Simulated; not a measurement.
The numbers below are computed, except where a source is named.
Problem. At, configuration [Hg] 6p5 (the NIST ground configuration). Level of theory: scalar-relativistic Kohn-Sham, Slater X-alpha with alpha = 0.557, spin-polarised, spherical densities, point nucleus; open shells are filled with parallel spins first (spin-orbit coupling, left out, can overturn this in heavy ions) (a radial shooting solver on a logarithmic mesh with Libxc functionals). Some entries of the table are withheld. Estimate them.

orbital  occ.  eigenvalue (hartree)  <r^2> (bohr^2)
1s up       1             -3517.485       0.0003256
1s down     1             -3517.485       0.0003256
2s up       1             -636.7729        0.004921
2s down     1             -636.7727        0.004921
2p up       3             -541.3754        0.004249
2p down     3             -541.3750        0.004249
3s up       1             -155.0031         0.03163
3s down     1             -155.0028         0.03163
3p up       3             -127.9729         0.03308
3p down     3             -127.9725         0.03308
3d up       5             -101.6499         0.02744
3d down     5             -101.6496         0.02744
4s up       1             -36.26165          0.1497
4s down     1             -36.26112          0.1497
4p up       3             -27.42426          0.1726
4p down     3             -27.42368          0.1726
4d up       5             -17.59893          0.1921
4d down     5             -17.59828          0.1921
4f up       7              -6.85129          0.2101
4f down     7              -6.85058          0.2101
5s up       1              -6.67244          0.7006
5s down     1              -6.67091          0.7005
5p up       3              -4.12436          0.9119
5p down     3              -4.12252          0.9113
5d up       5                   (1)           1.491
5d down     5                   (2)           1.484
6s up       1              -0.63886           4.419
6s down     1              -0.62109           4.395
6p up       3              -0.18647           8.673
6p down     2              -0.16639           8.872

Solution. 
(1) 5d up eigenvalue (hartree): -1.31981
(2) 5d down eigenvalue (hartree): -1.31543

Timing: the run behind this needed 0.41 s on one thread (processor not recorded).
